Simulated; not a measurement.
Correlation energies from several functionals, in hartree. Species: Ar [Ar]; No34+ [Xe] 4f14; Fr [Rn] 7s1; Au [Xe] 4f14 5d10 6s1. All-electron calculation, non-relativistic Kohn-Sham, PBE, spin-polarised, spherical densities, point nucleus. Program: a radial shooting solver on a logarithmic mesh with Libxc functionals. Every spin shell is full or empty, so the densities are truly spherical. Functionals are evaluated on that one density, not self-consistently.

| functional | Ar | No34+ | Fr | Au |
|---|---|---|---|---|
| PW92 | -1.4238 | -8.3277 | -9.0781 | -8.2048 |
| PZ | -1.4218 | -8.3507 | -9.0887 | -8.2108 |
| Wigner | -0.92992 | -3.7712 | -4.6666 | -4.2593 |
| PBEsol | -0.81722 | -5.1559 | -6.0040 | -5.4097 |
| LYP | -0.75141 | -3.9744 | -4.7038 | -4.2840 |
| P86 | -0.80001 | -5.3062 | -6.0369 | -5.4294 |
| OP (B88) | -0.72581 | -3.9478 | -4.6133 | -4.1983 |
| Tao-Mo | -0.65019 | -4.4943 | -5.2494 | -4.7245 |

Run times: 4 timed runs behind this took 0.12 to 0.29 s of wall time each, on one thread (processor not recorded).
